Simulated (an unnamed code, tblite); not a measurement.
Isomers of Be2S2 (singlet), found by a short tight-binding search and relaxed with PBE-D4/def2-TZVP in the unnamed code.

The xTB rows come from tblite. Correlated methods freeze 10 core orbitals.

Other spin states were run for one of them alone.

A:

```xyz
4

Be    0.387   -0.881   -0.141
Be   -0.387    0.881    0.141
S    -1.320   -0.431   -0.931
S     1.320    0.431    0.931
```

B:

```xyz
4

Be    0.912    0.933   -0.478
Be    0.646   -0.063    1.229
S    -0.588    0.045   -1.330
S    -0.971   -0.915    0.579
```

Task: Estimate which lies lowest at each level, and how far above it the others are (kcal/mol).

Result: 
```csv
level,A,B
GFN1-xTB,0.0,17.2
GFN2-xTB,0.0,23.3
HF/def2-TZVPP,0.0,84.6
PBE-D4/def2-TZVP,0.0,78.7
r2SCAN-D4/def2-TZVP,0.0,85.2
PBE0-D4/def2-TZVP,0.0,82.1
BHLYP-D4/def2-TZVP,0.0,84.2
B2PLYP/def2-TZVP,0.0,82.3
MP2/def2-TZVPP,0.0,84.7
CCSD/def2-TZVPP,0.0,80.1
CCSD(T)/def2-TZVPP,0.0,78.8
```
Point groups (tolerance 0.1 Å): A D2h, B not assigned. Lower isomers may exist.

Cost: 16 timed runs behind this (inputs of 4 atoms) needed up to 6 s of wall time each (median 1.2 s), on 1 to 2 threads of Arm Neoverse V2. The hosts were shared with other jobs. The unnamed code was a development build.
